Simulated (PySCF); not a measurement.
The vertical singlet excitations below were computed for one of the candidates. Level of theory: TDDFT PBE0/def2-SVPD, vertical, gas phase, core orbitals frozen in the response in PySCF 2.14.0, density-fitted response routines. Geometries: GFN2-xTB, one conformer each.

```csv
state,E (eV),f
S1,7.32,0.012
S2,7.68,0.0005
S3,7.75,0.014
S4,7.92,0.0007
S5,8.19,0.0016
S6,8.25,0.0015
S7,8.28,0.019
S8,8.30,0.0055
```

Task: Which candidate is it?
A. `C[C@@H]1C[C@@H]1C(=O)Cl`
B. `O=S1(=O)CCCC1`
C. `CC1(C)C[C@@H]1C(=O)Cl`

Result: B. Its S1, at 7.32 eV, is the highest among the candidates; the nearest of the others has S1 at 5.18 eV. S1 is HOMO→LUMO (95%). Löwdin shares by element: HOMO oxygen 48%, carbon 27% or more (atoms not listed hold the other 25%); LUMO carbon 24% or more, sulfur 13%, hydrogen 8% or more (atoms not listed hold the other 55%). At the same level the other candidates give, for their lowest levels:
- `CC1(C)C[C@@H]1C(=O)Cl`: 5.17 eV (f 0.002); 6.07 eV (f 0.017); 6.57 eV (f 0.236); 6.84 eV (f 0.024); 6.98 eV (f 0.059); T1 4.68 eV; HOMO -8.33, LUMO -1.10 eV
- `C[C@@H]1C[C@@H]1C(=O)Cl`: 5.18 eV (f 0.001); 6.16 eV (f 0.004); 6.70 eV (f 0.160); 6.91 eV (f 0.067); 7.06 eV (f 0.064); T1 4.68 eV; HOMO -8.43, LUMO -1.12 eV
Triplets come from the Tamm–Dancoff approximation.

Timing: 3 timed runs behind this (TDDFT PBE0/def2-SVPD; inputs of 14 to 17 atoms) took 39 to 55 s of wall time each, on one thread of Arm Neoverse N1 or Arm Neoverse V1 (where recorded). Some hosts were shared with other jobs.
